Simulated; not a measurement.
Reaction (formal exchange of groups at the Si–N bond): `B[SiH](N)Cl` + SiH₄ → `B[SiH]([SiH3])Cl` + NH₃

Computed with an electronic-structure code on PBE0-D4/def2-TZVP structures; ΔE is electronic, products minus reactants. CCSD(T)/CBS is the MP2 limit (def2-TZVPP, def2-QZVPP) plus CCSD(T) − MP2 in def2-TZVPP, frozen cores. This one scheme is used for every species. Functionals use def2-TZVPP. One conformer a species, not always the lowest. Close contacts that the SMILES don't draw, and that count in the energies: Cl···B 2.18 Å in `B[SiH](N)Cl`.

`B[SiH](N)Cl`:

Cartesian coordinates in Å:
```
B 0.080 -1.529 0.452
Si -0.045 0.406 0.436
N 0.597 1.396 -0.771
Cl -1.873 -0.725 -0.103
H -0.108 -2.135 1.461
H 0.474 -2.076 -0.534
H -0.496 1.285 1.536
H 0.339 2.363 -0.881
H 1.031 1.014 -1.595
```

SiH₄:

Cartesian coordinates in Å:
```
Si 0.000 0.000 0.000
H -0.506 0.189 1.383
H -0.809 0.817 -0.939
H -0.106 -1.433 -0.374
H 1.420 0.426 -0.070
```

`B[SiH]([SiH3])Cl`:

```xyz
10

B    -1.362    0.926   -1.053
Si    0.400    0.028   -0.835
Si    0.621   -0.553    1.434
Cl    0.605   -1.709   -1.947
H    -2.309    0.389   -1.542
H    -1.497    2.026   -0.602
H     1.534    0.920   -1.203
H    -0.507   -1.429    1.845
H     1.904   -1.277    1.633
H     0.610    0.678    2.270
```

NH₃:

Z-matrix (Å, degrees):
```
N
H 1 1.013
H 1 1.013 2 107.1
H 1 1.013 2 107.1 3 -114.5
```

```json
{"level": "CAM-B3LYP-D4", "ΔE (eV)": "0.59"}
{"level": "ωB97X-V", "ΔE (eV)": "0.53"}
```

Problem. What does CCSD(T)/CBS give? (An estimate is asked.)

Solution. The program gave: +0.51 eV. The listed levels differ from it by 0.08, 0.02 eV.

Largest T1 diagnostic among the species: 0.012.

From PBE to PBE0 (25 % exact exchange), in def2-TZVPP and without D4, ΔE moves by −0.04 eV. At CCSD(T), def2-SVP lies +0.08 eV from the extrapolated value and def2-TZVPP +0.02 eV.

CCSD(T)/CBS has its own doubt, a few kJ/mol and more with outer-core shells, so smaller differences from it don't rank the levels.

Wall times of runs on species here (4 to 10 atoms): CCSD(T)/def2-SVP single point (4 runs), 0.15 to 3.7 s each; CAM-B3LYP-D4/def2-TZVPP single point (4 runs), 0.56 to 5.5 s each; wB97X-V/def2-TZVPP single point (4 runs), 1.9 to 13 s each; CCSD(T)/def2-QZVPP single point (2 runs), 10 to 12 s each; MP2/def2-QZVPP single point (2 runs), 15 to 29 s each; PBE0-D4/def2-TZVP vibrational analysis (4 runs), 7.5 s to 3.1 min each. They ran on 2 threads of various AMD EPYC and Arm Neoverse processors (where recorded). Some hosts were shared, and the program was a development build.
